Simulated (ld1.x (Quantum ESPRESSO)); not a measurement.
## Pseudopotential generation for niobium (Nb): TM, LDA (PZ), scalar-relativistic.

Nb, norm-conserving Troullier–Martins (Kleinman–Bylander form), made with ld1.x (Quantum ESPRESSO) 7.5 (LDA (PZ), scalar-relativistic). Core [Ar] 3d10, reference 4s2 4p6 4d4 5s0 5p1. Waves: 4p (bound): rc 1.95 bohr; 4d (bound): rc 2.30 bohr; 4s (bound): rc 1.35 bohr. Local part: the s channel. Core correction: Bessel-smoothed model core inside 0.90 bohr.

Occupied shells without a wave of their own: 5p. They enter only through the test configuration that unscreens the potential, and ld1.x also counts them in the model core charge.

**Question.** Does the generator finish with these settings?

**Answer.** Yes, a potential is produced.

**Question.** Estimate the cutoffs (Ry, on a coarse ladder) from which the occupation-weighted sum of valence levels, in a spherical-Bessel basis at the reference potential, stays within 10 and 1 mRy of its value at 400 Ry.

**Answer.** 70 Ry and 140 Ry.

**Question.** What does a ghost test show?

**Answer.** No extra level below or beside the all-electron valence levels (p, d, s, f tested).

**Question.** Which valence shell sets the plane-wave cutoff?

**Answer.** 4s: its level needs 90 Ry to come within 1 mRy, against 35 Ry for 5p.

**Question.** Tests: 4s2 4p6 4d4 5s1 5p0; 4s2 4p6 4d4 5s0 5p0; 4s2 4p6 4d3 5s0 5p0; 4s1 4p6 4d4 5s1 5p0; 4s2 4p6 4d3 5s1 5p0; 4s2 4p6 4d4 5s0.5 5p0; 4s2 4p6 4d4.5 5s0.5 5p0. Which has the largest error in its energy relative to the reference configuration, and how large is it?

**Answer.** 4s2 4p6 4d3 5s0 5p0, with -538 meV (all-electron minus pseudo) on +18.14 eV.

ld1.x takes every shell without a wave as core, so the model core holds the 5p electrons as well and exchange and correlation see them twice. This cancels in the reference configuration, but the file is broken for other ones, and its errors say nothing about a proper core correction.

Cost: the run behind this needed 2.4 s of wall time on one thread (processor not recorded).
